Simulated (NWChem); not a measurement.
System: C2H5FO2Si; SMILES F[SiH2]OCC=O

Parts of the log:

```
             Northwest Computational Chemistry Package (NWChem) 7.3.0
             --------------------------------------------------------

 C1  symmetry detected

                             Geometry "geometry" -> ""
                             -------------------------

 Output coordinates in angstroms (scale by  1.889725989 to convert to a.u.)

  No.       Tag          Charge          X              Y              Z
 ---- ---------------- ---------- -------------- -------------- --------------
    1 O                    8.0000     0.29851468    -3.31836178    -0.09895637
    2 C                    6.0000    -0.16852745    -2.27184118     0.25119546
    3 C                    6.0000     0.33690220    -0.93061169    -0.23331895
    4 O                    8.0000    -0.43497980     0.09263726     0.32692921
    5 Si                  14.0000    -0.47993651     1.66879975    -0.16251126
    6 F                    9.0000     0.92472192     2.39681130     0.18714480
    7 H                    1.0000    -1.02256814    -2.19536410     0.97454570
    8 H                    1.0000     1.40194499    -0.84550048     0.05388494
    9 H                    1.0000     0.30332170    -0.93310148    -1.34066186
   10 H                    1.0000    -1.56136254     2.31572410     0.61114755
   11 H                    1.0000    -0.64324979     1.74425728    -1.63910373

 Effective nuclear repulsion energy (a.u.)     292.1568461449

                                 NWChem DFT Module
                                 -----------------

 Summary of "ao basis" -> "ao basis" (spherical)
 ------------------------------------------------------------------------------
       Tag                 Description            Shells   Functions and Types
 ---------------- ------------------------------  ------  ---------------------
 O                          def2-svp                 6       14   3s2p1d
 C                          def2-svp                 6       14   3s2p1d
 Si                         def2-svp                 8       18   4s3p1d
 F                          def2-svp                 6       14   3s2p1d
 H                          def2-svp                 3        5   2s1p

            General Information
            -------------------
          SCF calculation type: DFT
          Wavefunction type:  closed shell.
          No. of atoms     :    11
          No. of electrons :    56
           Alpha electrons :    28
            Beta electrons :    28
          Charge           :     0
          Spin multiplicity:     1
          Use of symmetry is: off; symmetry adaption is: off
          Maximum number of iterations: 150
          AO basis - number of functions:   113
                     number of shells:    53
          Convergence on energy requested:  1.00D-06
          Convergence on density requested:  1.00D-05
          Convergence on gradient requested:  5.00D-04

              XC Information
              --------------
                         PBE0 Method XC Functional
                     Hartree-Fock (Exact) Exchange  0.250
          PerdewBurkeErnzerhof Exchange Functional  0.750
            Perdew 1991 LDA Correlation Functional  1.000 local
           PerdewBurkeErnz. Correlation Functional  1.000 non-local

             Grid Information
             ----------------
          Grid used for XC integration:  medium
          Radial quadrature: Mura-Knowles
          Angular quadrature: Lebedev.
          Tag              B.-S. Rad. Rad. Pts. Rad. Cut. Ang. Pts.
          ---              ---------- --------- --------- ---------
          O                   0.60       49          14.0       434
          C                   0.70       49          12.0       434
          Si                  1.10       88          11.0       590
          F                   0.50       49          12.0       434
          H                   0.35       45          12.0       434
          Grid pruning is: on
          Number of quadrature shells:   558
          Spatial weights used:  Erf1

      Superposition of Atomic Density Guess
      -------------------------------------

 Sum of atomic energies:        -615.15937954

      Non-variational initial energy
      ------------------------------

 Total energy =    -617.499114
 1-e energy   =   -1430.120477
 2-e energy   =     520.464517
 HOMO         =      -0.313525
 LUMO         =      -0.022207

   convergence    iter        energy       DeltaE   RMS-Dens  Diis-err
 ---------------- ----- ----------------- --------- --------- ---------
 d= 0,ls=0.0,diis     1   -618.0891241749 -9.10D+02  1.94D-02  1.39D+00
 d= 0,ls=0.0,diis     2   -617.7968108841  2.92D-01  1.30D-02  4.71D+00
 d= 0,ls=0.0,diis     3   -618.2498462174 -4.53D-01  2.34D-03  8.03D-02
 d= 0,ls=0.0,diis     4   -618.2545448331 -4.70D-03  1.05D-03  3.47D-02
 d= 0,ls=0.0,diis     5   -618.2576244392 -3.08D-03  1.83D-04  6.13D-04
  Resetting Diis
 d= 0,ls=0.0,diis     6   -618.2576831952 -5.88D-05  4.65D-05  4.84D-05
 d= 0,ls=0.0,diis     7   -618.2576875763 -4.38D-06  3.66D-05  8.51D-06
 d= 0,ls=0.0,diis     8   -618.2576864708  1.11D-06  2.12D-05  2.10D-05
 d= 0,ls=0.0,diis     9   -618.2576883233 -1.85D-06  3.17D-06  2.07D-07
 d= 0,ls=0.0,diis    10   -618.2576883415 -1.82D-08  9.11D-07  1.91D-08

         Total DFT energy =     -618.257688341501
      One electron energy =    -1433.521502579325
           Coulomb energy =      583.949958546082
    Exchange-Corr. energy =      -60.842990453207
 Nuclear repulsion energy =      292.156846144949

 Numeric. integr. density =       56.000014107849

                       DFT Final Molecular Orbital Analysis
                       ------------------------------------

 Vector   26  Occ=2.000000D+00  E=-3.550285D-01
              MO Center= -4.7D-01,  9.6D-01, -1.2D-01, r^2= 4.0D+00
   Bfn.  Coefficient  Atom+Function         Bfn.  Coefficient  Atom+Function
  ----- ------------  ---------------      ----- ------------  ---------------
    46      0.306579   4 O  px              109     -0.252459  11 H  s
   104      0.242289  10 H  s                49      0.224361   4 O  px
    66      0.195368   5 Si pz              105      0.193678  10 H  s
    80      0.191657   6 F  pz              110     -0.171076  11 H  s
    83     -0.140211   6 F  pz               94     -0.140436   8 H  s

 Vector   27  Occ=2.000000D+00  E=-3.328167D-01
              MO Center= -1.3D-01, -3.2D-02, -9.5D-02, r^2= 2.8D+00
   Bfn.  Coefficient  Atom+Function         Bfn.  Coefficient  Atom+Function
  ----- ------------  ---------------      ----- ------------  ---------------
    48      0.408789   4 O  pz               51      0.316131   4 O  pz
    46      0.273369   4 O  px               49      0.211953   4 O  px
    99      0.209379   9 H  s                94     -0.200847   8 H  s
    34     -0.170118   3 C  pz              109      0.163073  11 H  s
   110      0.162805  11 H  s               100      0.126999   9 H  s

 Vector   28  Occ=2.000000D+00  E=-2.806776D-01
              MO Center=  5.8D-02, -2.6D+00,  7.5D-02, r^2= 2.1D+00
   Bfn.  Coefficient  Atom+Function         Bfn.  Coefficient  Atom+Function
  ----- ------------  ---------------      ----- ------------  ---------------
     4      0.349946   1 O  px                6     -0.314632   1 O  pz
    31     -0.307247   3 C  s                 5      0.267948   1 O  py
     7      0.251483   1 O  px               89      0.252373   7 H  s
     9     -0.226286   1 O  pz                8      0.210327   1 O  py
    33      0.209159   3 C  py               90      0.203792   7 H  s

[...]

                                NWChem TDDFT Module
                                -------------------

            General Information
            -------------------
           No. of orbitals :     226
            Alpha orbitals :     113
             Beta orbitals :     113
        Alpha frozen cores :       0
         Beta frozen cores :       0
     Alpha frozen virtuals :       0
      Beta frozen virtuals :       0
         Spin multiplicity :       1
    Number of AO functions :     113
        Use of symmetry is : off
      Symmetry adaption is : off
         Schwarz screening :  0.10D-07

              XC Information
              --------------
                  PBE0 Method XC Functional
              Hartree-Fock (Exact) Exchange   0.25
   PerdewBurkeErnzerhof Exchange Functional   0.75
     Perdew 1991 LDA Correlation Functional   1.00 local
    PerdewBurkeErnz. Correlation Functional   1.00 non-local

             TDDFT Information
             -----------------
          Calculation type : Tamm-Dancoff TDDFT
         Wavefunction type : Restricted singlets
          No. of electrons :      56
           Alpha electrons :      28
            Beta electrons :      28
              No. of roots :       6
          Max subspacesize :    5200
            Max iterations :     100
               Target root :       1
           Target symmetry : none
      Symmetry restriction : off
                 Algorithm : Optimal
        Davidson threshold :  0.10D-03

    6 smallest eigenvalue differences (eV)
--------------------------------------------------------
  No. Spin  Occ  Vir  Irrep   E(Occ)    E(Vir)   E(Diff)
--------------------------------------------------------
    1    1   28   29 a        -0.281    -0.033     6.731
    2    1   27   29 a        -0.333    -0.033     8.150
    3    1   28   30 a        -0.281     0.036     8.608
    4    1   26   29 a        -0.355    -0.033     8.754
    5    1   28   31 a        -0.281     0.042     8.784
    6    1   25   29 a        -0.386    -0.033     9.594
--------------------------------------------------------

  Entering Davidson iterations
  Restricted singlet excited states

  Iter   NTrls   NConv    DeltaV     DeltaE      Time
  ----  ------  ------  ---------  ---------  ---------
    1      6       0     0.10E+00   0.10+100       19.6
    2     12       0     0.20E-01   0.94E-02       20.8
    3     18       0     0.11E-01   0.12E-02       20.4
    4     24       0     0.37E-02   0.22E-03       20.2
    5     30       1     0.22E-02   0.42E-04       20.1
    6     35       3     0.21E-02   0.21E-04       18.6
    7     38       5     0.95E-03   0.15E-04       15.5
    8     39       5     0.45E-03   0.21E-05       12.0
    9     40       5     0.39E-03   0.77E-06       12.1
   10     41       5     0.15E-03   0.36E-06       12.2
   11     42       6     0.47E-04   0.39E-07       12.3
  ----  ------  ------  ---------  ---------  ---------
  Convergence criterion met

  Ground state a        -618.257688341501 a.u.

  ----------------------------------------------------------------------------
  Root   1 singlet a              0.158768903 a.u.                4.3203 eV
  ----------------------------------------------------------------------------
     Transition Moments    X  0.00554   Y  0.00101   Z -0.00223
     Dipole Oscillator Strength                    0.0000038760
     Electric Quadrupole                           0.0000000127
     Magnetic Dipole                               0.0000018443
     Total Oscillator Strength                     0.0000057329

     Occ.   25  a   ---  Virt.   29  a        0.05935
     Occ.   26  a   ---  Virt.   29  a        0.05161
     Occ.   28  a   ---  Virt.   29  a        0.99250
     Occ.   28  a   ---  Virt.   36  a        0.05066
  ----------------------------------------------------------------------------
  Root   2 singlet a              0.257640560 a.u.                7.0108 eV
  ----------------------------------------------------------------------------
     Transition Moments    X -0.19891   Y -0.22527   Z  0.15768
     Dipole Oscillator Strength                    0.0197830963
     Electric Quadrupole                           0.0000003721
     Magnetic Dipole                               0.0000002173
     Total Oscillator Strength                     0.0197836858

     Occ.   24  a   ---  Virt.   29  a       -0.11675
     Occ.   26  a   ---  Virt.   29  a        0.08328
     Occ.   27  a   ---  Virt.   29  a        0.98399
  ----------------------------------------------------------------------------
  Root   3 singlet a              0.279000053 a.u.                7.5920 eV
  ----------------------------------------------------------------------------
     Transition Moments    X  0.07682   Y  0.11409   Z  0.09247
     Dipole Oscillator Strength                    0.0051092545
     Electric Quadrupole                           0.0000000273
     Magnetic Dipole                               0.0000001354
     Total Oscillator Strength                     0.0051094172

     Occ.   19  a   ---  Virt.   29  a       -0.05528
     Occ.   22  a   ---  Virt.   29  a       -0.06733
     Occ.   25  a   ---  Virt.   29  a       -0.38050
     Occ.   26  a   ---  Virt.   29  a       -0.90406
     Occ.   27  a   ---  Virt.   29  a        0.08501
     Occ.   28  a   ---  Virt.   29  a        0.07499
     Occ.   28  a   ---  Virt.   30  a       -0.09913
  ----------------------------------------------------------------------------
  Root   4 singlet a              0.281828978 a.u.                7.6690 eV
  ----------------------------------------------------------------------------
     Transition Moments    X -0.07667   Y -0.05749   Z  0.11926
     Dipole Oscillator Strength                    0.0043977741
     Electric Quadrupole                           0.0000000808
     Magnetic Dipole                               0.0000000460
     Total Oscillator Strength                     0.0043979008

     Occ.   26  a   ---  Virt.   29  a        0.10566
     Occ.   28  a   ---  Virt.   30  a       -0.86333
     Occ.   28  a   ---  Virt.   31  a       -0.46231
     Occ.   28  a   ---  Virt.   32  a        0.09477
     Occ.   28  a   ---  Virt.   33  a       -0.06341
     Occ.   28  a   ---  Virt.   37  a       -0.05780
  ----------------------------------------------------------------------------
  Root   5 singlet a              0.287268237 a.u.                7.8170 eV
  ----------------------------------------------------------------------------
     Transition Moments    X  0.23933   Y  0.10224   Z -0.10611
     Dipole Oscillator Strength                    0.0151280217
     Electric Quadrupole                           0.0000000945
     Magnetic Dipole                               0.0000001314
     Total Oscillator Strength                     0.0151282477

     Occ.   28  a   ---  Virt.   30  a       -0.47435
     Occ.   28  a   ---  Virt.   31  a        0.86918
     Occ.   28  a   ---  Virt.   33  a        0.06665
  ----------------------------------------------------------------------------
  Root   6 singlet a              0.310934670 a.u.                8.4610 eV
  ----------------------------------------------------------------------------
     Transition Moments    X  0.01309   Y -0.28270   Z  0.06502
     Dipole Oscillator Strength                    0.0174781039
     Electric Quadrupole                           0.0000000971
     Magnetic Dipole                               0.0000005596
     Total Oscillator Strength                     0.0174787606

     Occ.   19  a   ---  Virt.   29  a       -0.09044
     Occ.   22  a   ---  Virt.   29  a       -0.12333
     Occ.   23  a   ---  Virt.   29  a        0.06003
     Occ.   24  a   ---  Virt.   29  a       -0.11645
     Occ.   25  a   ---  Virt.   29  a       -0.87725
     Occ.   26  a   ---  Virt.   29  a        0.38186
     Occ.   26  a   ---  Virt.   30  a       -0.09587
     Occ.   27  a   ---  Virt.   30  a        0.11927
     Occ.   28  a   ---  Virt.   34  a       -0.06788

              Target root =      1
          Target symmetry = none
      Ground state energy =   -618.257688341501
        Excitation energy =      0.158768903287
     Excited state energy =   -618.098919438214

  stored tddft:energy   -618.09891943821390
```

Level: PBE0/def2-SVP, TDA. Structure relaxed at the PBE0/def2-SVP level.

Question: Which NWChem input produces such a log?

Answer: This is not unique; one that fits is the input that was run:
```
start job
memory heap 200 mb stack 900 mb global 1100 mb
geometry units angstroms noautoz
  O      0.197178    -3.296503    -0.228485
  C     -0.162326    -2.249052     0.229274
  C      0.269865    -0.907560    -0.320926
  O     -0.346397     0.118054     0.403681
  Si    -0.447990     1.706330    -0.035545
  F      1.016781     2.395137     0.037368
  H     -0.850823    -2.171930     1.111597
  H      1.372780    -0.852467    -0.253181
  H      0.013810    -0.882213    -1.398486
  H     -1.334141     2.357262     0.953174
  H     -0.903440     1.821418    -1.446931
end
basis spherical
  * library def2-svp
end
dft
  xc pbe0
  iterations 150
end
tddft
  cis
  nroots 6
  notriplet
end
task tddft energy
```
